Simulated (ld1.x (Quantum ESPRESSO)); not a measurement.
Plane-wave convergence, PAW potential for arsenic (As)

As, PAW, made with ld1.x (Quantum ESPRESSO) 7.5 (PBE, scalar-relativistic). Core [Ar], reference 3d10 4s1 4p4. Waves: 4s (bound): rcut 1.30, rcutus 1.75 bohr; 4s channel at 3.85 Ry: rcut 1.30, rcutus 1.75 bohr; 4p (bound): rcut 2.10, rcutus 2.25 bohr; 4p channel at 0.15 Ry: rcut 2.10, rcutus 2.25 bohr; 3d (bound): rcut 0.60, rcutus 0.80 bohr; 3d channel at -1.3 Ry: rcut 0.60, rcutus 0.80 bohr. Local part: all-electron potential smoothed inside 1.80 bohr (lloc = -1). Core correction: Bessel-smoothed model core, default radius (core density twice the valence density). Augmentation charge: PSQ, inside the norm-conserving radii.

The pseudo-atom Hamiltonian at the reference potential is diagonalised in spherical Bessel functions j_l(qr) that vanish at 20 bohr, with q² up to the cutoff. All-electron valence levels (Ry): 4s -1.1297, 4p -0.4291, 3d -3.1088.

Question: How do the lowest levels (Ry) of each channel move with the cutoff, and are there ghosts?

Answer:

| cutoff (Ry) | s #1 | s #2 | p #1 | p #2 | d #1 | f #1 | Σ f·Δε (mRy) |
| --- | --- | --- | --- | --- | --- | --- | --- |
| 8 | -1.1257 | -0.0377 | -0.4215 | 0.0254 | 0.0575 | 0.1136 | 31697.6 |
| 25 | -1.1296 | -0.0386 | -0.4291 | 0.0251 | 0.0253 | 0.1136 | 31341.2 |
| 50 | -1.1297 | -0.0386 | -0.4291 | 0.0251 | -0.7741 | 0.1136 | 23347.6 |
| 100 | -1.1297 | -0.0386 | -0.4291 | 0.0251 | -2.7910 | 0.1136 | 3178.0 |
| 180 | -1.1297 | -0.0386 | -0.4291 | 0.0251 | -3.1063 | 0.1136 | 25.2 |
| 400 | -1.1297 | -0.0386 | -0.4291 | 0.0251 | -3.1088 | 0.1136 | 0.0 |

Result: no extra level below or beside the all-electron valence levels (s, p, d, f tested); 10 mRy is reached at 260 Ry and 1 mRy at over 300 Ry.

The run behind this took 2.9 s on one thread (processor not recorded).
